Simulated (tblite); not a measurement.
Species: C5H6FNO2 (charge -1 and doublet state).
Z-matrix (Å and degrees, GFN2-xTB geometry), rows numbered from 1:
```
C 
O   1  1.4164
C   2  1.3977  1  114.76
C   3  1.4425  2  124.86  1   -55.71
F   4  1.4273  3  116.82  2   -74.93
C   4  1.5126  3  106.95  2   157.26
C   6  1.5206  4  102.82  3   -19.29
O   7  1.2407  6  127.89  4  -173.13
N   7  1.3466  6  106.74  4     9.51
H   1  1.0923  2  107.31  3   177.31
H   1  1.0954  2  110.33  3    57.60
H   1  1.0982  2  111.32  3   -62.92
H   6  1.1041  4  112.97  3    99.17
H   6  1.0995  4  113.52  3  -139.27
H   9  1.0086  3  122.47  2    28.14
```

All values are computed: GFN2-xTB (tblite) harmonic vibrations without scaling, gas phase. Against measured fundamentals such values can be off by several per cent, at times by over 20. One conformer, not necessarily the lowest. Open shells enter through the occupations alone, without spin polarisation, and single modes of such species can be off by tens of per cent.

Harmonic wavenumbers (cm⁻¹): 75.5, 109.7, 117.6, 133.1, 233.1, 274.2, 332.4, 346.5, 476.8, 491.2, 536.5, 540.8, 580.8, 613.9, 748.7, 898.4, 918.6, 934.5, 983.1, 1053.1, 1078.9, 1087.3, 1114.9, 1150.9, 1230.6, 1236.1, 1288.7, 1341.4, 1377.9, 1468.3, 1469.3, 1493.5, 1697.4, 2757.4, 2852.7, 2878.2, 2923.0, 2956.5, 3439.4.

A = 2277, B = 1399, C = 954.5 MHz; mass 131.038 u (most abundant isotopes); point group C1, symmetry number 1; spin multiplicity 2.

Problem. What is the zero-point energy?

Solution. ½Σν̃ = 22620 cm⁻¹ = 270.60 kJ/mol.

Problem. What is S at 298.15 K and 1 bar for an ideal gas of classical rigid rotors and harmonic oscillators?

Solution. Translation 169.66, rotation 121.54, vibration 99.88, spin (R ln 2) 5.76: S = 396.8 J/(mol K).

Problem. And Cp and H(298.15 K) − H(0)?

Solution. Cp = 144.03 J/(mol K), of which vibrations give 110.77 (their classical limit is 39 R = 324.3); H(298.15 K) − H(0) = 26.36 kJ/mol without the zero-point energy, 16.45 from vibrations.

Problem. Blend soft modes into free rotors: weight 1/[1 + (100 cm⁻¹/ν̃)⁴] for the oscillator and the rest for a rotor with moment μB/(μ + B), μ = h/(8π²ν), B = 10⁻⁴⁴ kg m². What vibrational entropy results?

Solution. 95.37 J/(mol K) in place of 99.88, which changes −T·S at 298.15 K by +1.34 kJ/mol.

Problem. What must be added to the electronic energy to get the Gibbs energy at 298.15 K and 1 bar?

Solution. ZPE + [H(298.15 K) − H(0)] − T·S = 270.60 + 26.36 − 118.32 = 178.64 kJ/mol.

Problem. Which modes carry the vibrational entropy at 298.15 K?

Solution. 75.5 cm⁻¹: 16.76; 109.7 cm⁻¹: 13.70; 117.6 cm⁻¹: 13.14; 133.1 cm⁻¹: 12.14; 233.1 cm⁻¹: 7.76; 274.2 cm⁻¹: 6.57 J/(mol K); the other 33 give 29.82 together.

Hindered rotation and anharmonicity are outside this model. Other conformers, if any are populated, would add a mixing term that is left out. The structure is chiral; the term R ln 2 for an equal mix with its mirror image is left out.

Cost: the GFN2-xTB harmonic vibrations run behind this (15 atoms in its input) took 0.36 s (wall time) on one thread of Arm Neoverse V2. The host was shared with other jobs, which can slow a run.
